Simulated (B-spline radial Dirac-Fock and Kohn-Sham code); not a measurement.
Db: M4-N45N45 lines in intermediate coupling

System: the Db atom, configuration [Rn] 5f14 6d3 7s2 (predicted ground configuration).

Method: Dirac-Fock energy differences between relaxed states, corrected for Breit and QED terms. Computed with an atomic code on a B-spline grid. The two-hole levels come from diagonalising the Coulomb interaction among the jj configurations; intensities are independent-particle Coulomb rates. Kinetic energies are from the vacuum level. Correlation energy is missing from these numbers. Open outer shells are spectators and are not coupled to the holes.

| kinetic energy (eV) | J | leading jj holes (weight) | leading LS term (weight) |
| --- | --- | --- | --- |
| 2842.6 | 0 | N4N4 (1.00) | ³P0 (0.54) |
| 2856.8 | 2 | N4N4 (1.00) | ³F2 (0.64) |
| 2937.4 | 4 | N4N5 (1.00) | ¹G4 (0.84) |
| 2938.2 | 1 | N4N5 (1.00) | ³P1 (1.00) |
| 2940.7 | 2 | N4N5 (1.00) | ³P2 (0.51) |
| 2946.4 | 3 | N4N5 (1.00) | ³F3 (1.00) |
| 3014.1 | 0 | N5N5 (1.00) | ¹S0 (0.54) |
| 3026.3 | 2 | N5N5 (1.00) | ¹D2 (0.48) |
| 3031.3 | 4 | N5N5 (1.00) | ³F4 (0.84) |

The intensity is shared as follows: 2937.4 eV 28.6 %, 2856.8 eV 25.9 %, 2946.4 eV 14.3 %, 2940.7 eV 13.3 %, 2938.2 eV 8.9 %, 2842.6 eV 8.5 %, 3026.3 eV 0.4 %, 3031.3 eV 0.2 %, 3014.1 eV 0.1 %.

The strongest line, by its leading LS label ¹G4, lies at 2937.4 eV. The mean weight of the leading component is 1.00 in jj and 0.71 in LS coupling, so jj labels describe these levels better.
